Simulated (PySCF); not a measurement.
These are PySCF 2.14.0 with M06-2X/def2-TZVP // B3LYP-D3(BJ)/def2-TZVP values and carry that method's errors. Isolated molecules, 0 K electronic values unless said otherwise. One relaxed conformer stands for a flexible species; it need not be the lowest. Delta-SCF ions had no search for a lower state. Excitations are Tamm–Dancoff values on a coarser integration grid. The basis has no diffuse functions, so Rydberg states are missing or too high.

Reference species (SMILES): `CNC=O` (C–N–C–O torsion 0°) (neutral, multiplicity 1).

- S1 excitation (TDA): 5.69 eV
- HOMO–LUMO gap: 10.37 eV
- vertical ionisation energy (Delta-SCF): 10.08 eV

After one change: the S1 excitation (TDA) decreases by 2.58 eV; the HOMO–LUMO gap falls by 2.21 eV; the vertical ionisation energy (Delta-SCF) rises by 0.20 eV.

Q: What was changed between the two runs? The new species is one of these.
A. `CC=O`
B. `N#CCC=O`
C. `O=CB(O)O`
D. `CN(C)C=O` (C–N–C–O torsion 0°)

A: C, `O=CB(O)O`
